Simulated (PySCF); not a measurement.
Species: InMe2(guanMe), C7H18InN3.
Structure used (PBE0-D3(BJ)/def2-SVP), in Å, numbered top down from 1:
```xyz
29
C7H18InN3 angstrom
In     1.744    0.020    1.247
C      1.304    0.139    3.363
H      0.222    0.282    3.504
H      1.837    0.977    3.836
H      1.604   -0.788    3.873
C      3.619   -0.092    0.173
H      3.420   -0.231   -0.899
H      4.234   -0.931    0.532
H      4.197    0.835    0.305
N      0.139    1.126    0.141
C     -0.618    2.330    0.345
C     -0.417   -0.005   -0.299
N     -1.541   -0.018   -1.097
C     -1.755    0.978   -2.113
C     -2.554   -1.029   -0.952
N      0.199   -1.122    0.093
C      0.160   -2.333   -0.679
H     -1.703    2.139    0.426
H     -0.474    3.078   -0.457
H     -0.303    2.814    1.284
H     -0.846    1.578   -2.241
H     -1.977    0.491   -3.079
H     -2.594    1.659   -1.879
H     -2.366   -1.613   -0.043
H     -2.598   -1.723   -1.812
H     -3.548   -0.556   -0.852
H      1.155   -2.807   -0.678
H     -0.545   -3.085   -0.278
H     -0.115   -2.154   -1.734
```

The closed-shell ground state was solved at several levels (PySCF, density fitting, gas phase). Atoms past krypton carry effective core potentials; spin–orbit coupling is left out.

```tsv
level	basis functions	HOMO (eV)	LUMO (eV)	gap (eV)	dipole (D)
PBE0/def2-SVPD	376	-5.96	0.01	5.97	2.77
KT2/pcSseg-1 (def2-TZVP on In)	310	-4.77	-0.30	4.47	2.75
```

What might PBE0/pcSseg-1 (def2-TZVP on In) (310 basis functions) give for the same quantities?

HOMO -5.88 eV, LUMO 0.53 eV, gap 6.41 eV, dipole 2.90 D.

Over all these levels, which gives the widest orbital gap and which the narrowest?

PBE0/pcSseg-1 (def2-TZVP on In) (global hybrid, 25 % exact exchange) has the widest, 6.41 eV, and KT2/pcSseg-1 (def2-TZVP on In) (GGA) the narrowest, 4.47 eV. The two share the basis. From the narrowest to the widest the HOMO moves by -1.11 eV and the LUMO by +0.83 eV.

How far do the dipole and the HOMO energy spread over the levels?

The dipole runs from 2.75 to 2.90 D (mean 2.81 D) and the HOMO from -5.96 to -4.77 eV.

One conformer stands for the species.

Wall time of the runs with 29 atoms in the input: PBE0/pcSseg-1 In:def2-TZVP NMR shielding, 1.7 min; KT2/pcSseg-1 In:def2-TZVP NMR shielding, 1.8 min; TDDFT PBE0/def2-SVPD, 2.6 min. They ran on 2 threads of Intel Xeon Platinum 8259CL. This isn't a like-for-like benchmark. The hosts were shared with other jobs, which can slow a run.
